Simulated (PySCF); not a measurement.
C₆H₁₀, singlet, geometry from GFN2-xTB.

PySCF was given this input:
```python
from pyscf import gto, scf, dft

mol = gto.M(
    atom='''
C     1.471854   -1.132026   -0.167322
C     0.864727    0.258961   -0.235055
C     0.551684    0.919731    1.083942
C    -0.749182    1.027857    0.841086
C    -0.669829    0.386512   -0.521539
C    -1.474521   -0.887126   -0.717377
H     2.510735   -1.063680    0.150049
H     1.441296   -1.612102   -1.142897
H     0.938982   -1.754140    0.546738
H     1.465306    0.884333   -0.902520
H     1.190179    1.197913    1.903321
H    -1.585769    1.428648    1.385083
H    -0.883238    1.079542   -1.340966
H    -1.173366   -1.394774   -1.631024
H    -2.532953   -0.644453   -0.791550
H    -1.339570   -1.564749    0.121358
''',
    basis='pcseg-0',
    charge=0,
    spin=0,
    verbose=4,
    max_memory=1800,
)

mf = dft.RKS(mol)
mf.xc = 'pbe'
mf = mf.density_fit(auxbasis='def2-universal-jkfit')
mf.kernel()
```

Question: Predict the Mulliken (on the basis functions themselves) charges in atom order from DF-PBE/pcseg-0 run with PySCF.

Answer: C1 -0.51, C2 -0.43, C3 -0.12, C4 -0.12, C5 -0.43, C6 -0.51, H7 0.21, H8 0.21, H9 0.20, H10 0.23, H11 0.20, H12 0.20, H13 0.23, H14 0.21, H15 0.21, H16 0.20

Question: What is the computed dipole moment (DF-PBE/pcseg-0)?

Answer: 0.17 D

Question: What is the computed HOMO-LUMO gap (DF-PBE/pcseg-0)?

Answer: 5.76 eV
